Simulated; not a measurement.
Harmonic frequencies (cm⁻¹) at PBE0-D4/def2-TZVP from the program: 51, 95, 190, 226, 366, 389, 416, 504, 513, 634, 717, 746, 811, 828, 886, 919, 940, 959, 2183, 2210, 2230, 2235, 2703, 3855.

Each molecule was computed in one conformer, which needn't be the lowest.

(1) Which molecule is it?
A. `O[SiH]([SiH3])S`
B. `[SiH3]O[SiH2]S`
C. `NC([SiH3])=S`
D. `O[SiH2][SiH2]S`

Answers

(1) D.

Wall times of runs on species here: PBE0-D4/def2-TZVP vibrational analysis (4 runs), 2.3 to 2.7 min each. They ran on 2 threads of various AMD EPYC, Arm Neoverse and Intel Xeon processors. Shared hosts; development build.
